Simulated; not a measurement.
Harmonic frequencies (cm⁻¹) at PBE0-D4/def2-TZVP from the program: 191, 285, 435, 504, 684, 822, 880, 907, 932, 2184, 2254, 3916.

Each molecule was computed in one conformer, which needn't be the lowest.

Which molecule is it?
A. `[NH2][In][OH]`•
B. `O[Si](O)F`•
C. `[F][Sb][SiH3]`•
D. `O[SiH2][S]`•

D.

Wall-clock times of runs on species here: PBE0-D4/def2-TZVP vibrational analysis (4 runs), 47 s to 1.9 min each. They ran on 2 threads (processor not recorded). Development build of the program.
